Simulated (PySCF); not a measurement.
A side-by-side comparison of computed properties.

First species: GaH2(NCO), CH2GaNO.
Cartesian coordinates in Å at the PBE0-D3(BJ)/def2-SVP level; atoms count from 1:
```xyz
6
CH2GaNO angstrom
Ga     0.638    1.118   -0.001
H      2.189    0.987    0.044
H     -0.243    2.401   -0.039
N     -0.280   -0.464   -0.017
C     -0.865   -1.510   -0.001
O     -1.437   -2.532    0.012
```

Second species: nonacarbon, C₉ (singlet state).
SMILES: `[C]=C=C=C=C=C=C=C=[C]`

Levels: CAM-B3LYP/def2-SVPD for dipole moment, HOMO energy, LUMO energy, HOMO–LUMO gap, static isotropic polarisability and electronic spatial extent ⟨r²⟩ about the centre of nuclear charge; TDDFT CAM-B3LYP/def2-SVPD for lowest singlet excitation; TDA CAM-B3LYP/def2-SVPD for lowest triplet excitation (Tamm–Dancoff); PBE0-D3(BJ)/def2-SVP for smallest rotational constant. Geometries: PBE0-D3(BJ)/def2-SVP. Each species is one conformer at its optimised geometry, gas phase, non-relativistic unless stated; the electronic structure was computed with PySCF and density fitting.

Values for the first species:

| Quantity | Value |
| --- | --- |
| Dipole moment | 3.16 D |
| HOMO energy | -9.55 eV |
| LUMO energy | -1.12 eV |
| HOMO–LUMO gap | 8.43 eV |
| Lowest singlet excitation | 4.94 eV |
| Lowest triplet excitation (Tamm–Dancoff) | 4.71 eV |
| Static isotropic polarisability | 50.2 au |
| Electronic spatial extent ⟨r²⟩ about the centre of nuclear charge | 617 bohr² |
| Smallest rotational constant | 1.690 GHz |

Question: Estimate the same properties for the second species, and the change in each.

Answer: 
| property | first | second | second less first |
| --- | --- | --- | --- |
| dipole moment | 3.16 D | 0.00 D | -3.16 D |
| HOMO energy | -9.55 eV | -9.02 eV | +0.53 eV |
| LUMO energy | -1.12 eV | -4.43 eV | -3.31 eV |
| HOMO–LUMO gap | 8.43 eV | 4.59 eV | -3.84 eV |
| lowest singlet excitation | 4.94 eV | 1.15 eV | -3.79 eV |
| lowest triplet excitation (Tamm–Dancoff) | 4.71 eV | 1.08 eV | -3.63 eV |
| static isotropic polarisability | 50.2 au | 209.4 au | +159.2 au |
| electronic spatial extent ⟨r²⟩ about the centre of nuclear charge | 617 bohr² | 2272 bohr² | +1655 bohr² |
| smallest rotational constant | 1.690 GHz | 0.425 GHz | -1.265 GHz |

On the first: S1 lies 3.49 eV below the HOMO–LUMO gap; its leading configuration is HOMO→LUMO, weight 0.95. No computed singlet falls in the visible range (750 to 380 nm, 1.65 to 3.26 eV); S1 lies 1.68 eV above its blue end. Relativistic effects, spin–orbit coupling among them, are left out although an element past zinc is present.

On the second: The polarisability is 31.03 Å³ as a volume (1 au = 0.148185 Å³), or 3.88 au for each of the 54 electrons. Point group D∞h forbids a permanent dipole, so the rigid molecule has no electric-dipole pure rotational spectrum.

Wall times with 6 to 9 atoms in the input: PBE0-D3(BJ)/def2-SVP geometry optimisation (2 runs), 17 to 45 s each; TDDFT CAM-B3LYP/def2-SVPD (2 runs), 17 to 71 s each. They ran on one thread of Arm Neoverse V1 (where recorded). This isn't a like-for-like benchmark. Some hosts were shared, so the times are rough.
